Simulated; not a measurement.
`C[N](C)[ZnH]` and `BN(C)C` differ in one atom or group.

PBE0-D4/def2-TZVP geometries, multiplicity 1.

Scalar relativity is left out up to krypton.

```
                                      property  `C[N](C)[ZnH]`
size of the dipole moment (PBE/def2-TZVPP) / D            0.36
           HOMO–LUMO gap (PBE/def2-TZVPP) / eV            3.43
             HOMO energy (PBE/def2-TZVPP) / eV           -4.52
          HOMO–LUMO gap (PBE0/def2-TZVPP) / eV            5.35
            LUMO energy (PBE0/def2-TZVPP) / eV           -0.35
         HOMO energy (ωB97M-V/def2-TZVPP) / eV           -7.99
```

(1) What does the change do to each property? (An estimate is asked.)

Results:

(1) The program gave:
| property | `BN(C)C` | shift |
| --- | --- | --- |
| size of the dipole moment (PBE/def2-TZVPP) / D | 2.11 | 1.75 |
| HOMO–LUMO gap (PBE/def2-TZVPP) / eV | 5.46 | 2.03 |
| HOMO energy (PBE/def2-TZVPP) / eV | -6.22 | -1.70 |
| HOMO–LUMO gap (PBE0/def2-TZVPP) / eV | 7.60 | 2.25 |
| LUMO energy (PBE0/def2-TZVPP) / eV | 0.17 | 0.52 |
| HOMO energy (ωB97M-V/def2-TZVPP) / eV | -9.75 | -1.76 |

With PBE0 the HOMO falls by 1.74 eV and the LUMO rises by 0.52 eV, so the gap widens by about 2.26 eV. PBE moves the HOMO by -1.70 eV and ωB97M-V by -1.76 eV. The zero-point energy changes by 45.6 kJ/mol with +3 modes. Dipoles are sizes alone; their direction can turn.

Positive LUMOs are unbound, so they and the gaps depend on the basis.

Wall times of runs on species here (11 to 12 atoms): PBE0-D4/def2-TZVPP single point (2 runs), 2.6 to 6 s each; B97M-V/def2-TZVPP single point (2 runs), 8 to 20 s each; wB97M-V/def2-TZVPP single point (2 runs), 10 to 23 s each; PBE0-D4/def2-TZVP relaxation (2 runs), 17 to 36 s each; PBE0-D4/def2-TZVP vibrational analysis (2 runs), 2 to 5 min each. They ran on 2 to 4 threads of Arm Neoverse V2 (where recorded). Some hosts were shared, and the program was a development build.
